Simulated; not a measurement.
All-electron atom: the silver ion Ag+ in [Ar] 3d10 4s2 4p5.75 4d10 5d0.25 (fractional occupations, a model configuration).

All-electron calculation, Dirac Kohn-Sham, XLYP, spin-unpolarised, spherical densities, finite nucleus; open shells fill j = l - 1/2 first; Fermi nuclear charge, rms radius 4.5454 fm. Program: a radial shooting solver on a logarithmic mesh with Libxc functionals.

Energy parts (eV):
total: -144692.326
kinetic: 151426.722
electron-nucleus: -350370.248
Hartree: 58338.869
exchange-correlation: -4087.669

Orbitals (lengths in bohr, moments of r in powers of bohr; <r^-3> diverges for s and p1/2; r(90%) holds 90 % of the orbital's charge):
1s1/2: occ. 2; eigenvalue (eV) -25332.60; <r^4> 4.449e-06; <1/r> 49.44; r(90%) 0.0558
2s1/2: occ. 2; eigenvalue (eV) -3738.346; <r^4> 0.0007898; <1/r> 11.39; r(90%) 0.208
2p1/2: occ. 2; eigenvalue (eV) -3475.200; <r^4> 0.0005143; <1/r> 11.37; r(90%) 0.187
2p3/2: occ. 4; eigenvalue (eV) -3299.741; <r^4> 0.0005929; <1/r> 10.68; r(90%) 0.194; <r^-3> 3497
3s1/2: occ. 2; eigenvalue (eV) -694.1844; <r^4> 0.03704; <1/r> 3.983; r(90%) 0.543
3p1/2: occ. 2; eigenvalue (eV) -589.4789; <r^4> 0.03669; <1/r> 3.889; r(90%) 0.543
3p3/2: occ. 4; eigenvalue (eV) -558.5219; <r^4> 0.04110; <1/r> 3.721; r(90%) 0.558; <r^-3> 627.4
3d3/2: occ. 4; eigenvalue (eV) -373.0230; <r^4> 0.03727; <1/r> 3.558; r(90%) 0.545; <r^-3> 96.39
3d5/2: occ. 6; eigenvalue (eV) -366.7883; <r^4> 0.03864; <1/r> 3.514; r(90%) 0.549; <r^-3> 90.73
4s1/2: occ. 2; eigenvalue (eV) -105.8280; <r^4> 1.335; <1/r> 1.524; r(90%) 1.32
4p1/2: occ. 2; eigenvalue (eV) -72.8411; <r^4> 1.901; <1/r> 1.401; r(90%) 1.45
4p3/2: occ. 3.75; eigenvalue (eV) -67.7100; <r^4> 2.168; <1/r> 1.347; r(90%) 1.49; <r^-3> 103.8
4d3/2: occ. 4; eigenvalue (eV) -18.1898; <r^4> 10.37; <1/r> 1.002; r(90%) 2.17; <r^-3> 9.321
4d5/2: occ. 6; eigenvalue (eV) -17.6059; <r^4> 11.12; <1/r> 0.9867; r(90%) 2.21; <r^-3> 8.631
5s1/2: occ. 0; eigenvalue (eV) -12.8096; <r^4> 122.3; <1/r> 0.4594; r(90%) 4.12
5p1/2: occ. 0; eigenvalue (eV) -7.8151; <r^4> 335.4; <1/r> 0.3561; r(90%) 5.31
5p3/2: occ. 0; eigenvalue (eV) -7.5311; <r^4> 376.8; <1/r> 0.3443; r(90%) 5.46; <r^-3> 5.758
5d3/2: occ. 0.25; eigenvalue (eV) -2.9779; <r^4> 4617; <1/r> 0.1826; r(90%) 10.3; <r^-3> 0.2562
5d5/2: occ. 0; eigenvalue (eV) -2.9617; <r^4> 4728; <1/r> 0.1816; r(90%) 10.4; <r^-3> 0.2469

The highest occupied level is 5d3/2 at -2.978 eV. The configuration is held as typed, so some empty levels lie below it. The density falls to 0.001 e/bohr^3 at r = 3.60 bohr. The electron density at the nucleus is 1.458e+05 e/bohr^3. Summed over all electrons, <r^2> = 47.45 bohr^2, which gives a Langevin (diamagnetic) susceptibility term of -37.6 x 10^-6 cm^3/mol.

The run behind this took 0.18 s (wall time) on one thread (processor not recorded).
